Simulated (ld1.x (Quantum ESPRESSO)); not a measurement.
## Scattering properties, RRKJ potential for fluorine

```
Element                 : F
Generator               : ld1.x (Quantum ESPRESSO) 7.5
Type                    : norm-conserving RRKJ (Kleinman–Bylander form)
Functional              : PBE
Relativity              : non-relativistic
Frozen core             : [He]
Valence charge          : 7
Reference configuration : 2s1 2p6
Partial waves           : 2p (bound): rc 1.10 bohr; 3d channel at 0.35 Ry: rc 1.05 bohr; 2s (bound): rc 0.55 bohr
Local potential         : the s channel
Core correction         : none
rho0                    : 0.005
```

The phase is arctan(r·u′/u) with u = r·R(r), unwrapped; energies in Ry, scanned from -4 to 5 Ry. A pole is an energy at which the radial function vanishes at the test radius. The pseudo phase is shifted by a multiple of π to meet the all-electron one at the reference energy, and phase errors are pseudo minus all-electron; the curves can meet again beyond the range given. Levels narrower than the energy grid can be missing from the lists of poles.

Question: For each channel, where are the poles, and over which energies does the pseudopotential scatter like the atom?

Answer:

```
channel  radius (bohr)  reference energy (Ry)  poles, all-electron  poles, pseudo  unbroken range about the reference energy with phases within 0.05 rad  phase error 1 Ry above the reference energy (rad)
      s           1.20                  -2.23                 1.36           1.34                                                        the whole range                                             -0.000
      p           1.20                  -0.85                 2.03           2.08                                                        the whole range                                             +0.001
      d           1.20                   0.35                 none           none                                                        the whole range                                             +0.000
```

Phases in the d channel:

```json
{"E (Ry)": "-4.00", "all-electron": "1.259", "pseudo": "1.259"}
{"E (Ry)": "-3.52", "all-electron": "1.249", "pseudo": "1.249"}
{"E (Ry)": "-3.04", "all-electron": "1.238", "pseudo": "1.238"}
{"E (Ry)": "-2.56", "all-electron": "1.226", "pseudo": "1.226"}
{"E (Ry)": "-2.08", "all-electron": "1.212", "pseudo": "1.212"}
{"E (Ry)": "-1.60", "all-electron": "1.198", "pseudo": "1.198"}
{"E (Ry)": "-1.12", "all-electron": "1.181", "pseudo": "1.181"}
{"E (Ry)": "-0.64", "all-electron": "1.162", "pseudo": "1.162"}
{"E (Ry)": "-0.16", "all-electron": "1.141", "pseudo": "1.141"}
{"E (Ry)": "0.32", "all-electron": "1.117", "pseudo": "1.117"}
{"E (Ry)": "0.80", "all-electron": "1.089", "pseudo": "1.089"}
{"E (Ry)": "1.28", "all-electron": "1.056", "pseudo": "1.056"}
{"E (Ry)": "1.76", "all-electron": "1.018", "pseudo": "1.018"}
{"E (Ry)": "2.24", "all-electron": "0.971", "pseudo": "0.971"}
{"E (Ry)": "2.72", "all-electron": "0.915", "pseudo": "0.915"}
{"E (Ry)": "3.20", "all-electron": "0.846", "pseudo": "0.846"}
{"E (Ry)": "3.68", "all-electron": "0.759", "pseudo": "0.759"}
{"E (Ry)": "4.16", "all-electron": "0.648", "pseudo": "0.649"}
{"E (Ry)": "4.64", "all-electron": "0.507", "pseudo": "0.509"}
```

Run time: the calculation behind this took 0.88 s on one thread (processor not recorded).
